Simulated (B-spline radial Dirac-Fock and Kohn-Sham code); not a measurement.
The computed values come from a radial finite-basis atomic code: independent-particle rates on relativistic LDA orbitals of the hole state (multipoles up to L = 3, Coulomb Auger matrix elements, transition energies from Dirac-Fock). Free neutral atoms.

Question: Order these holes by natural width, smallest first.
A. Hg K (1s)
B. Am L3 (2p3/2)
C. Rf L2 (2p1/2)
D. Ho K (1s)
E. Sg M4 (3d3/2)

Answer: E (5.73 eV), B (8.91 eV), C (13.5 eV), D (26.1 eV), A (53.1 eV).
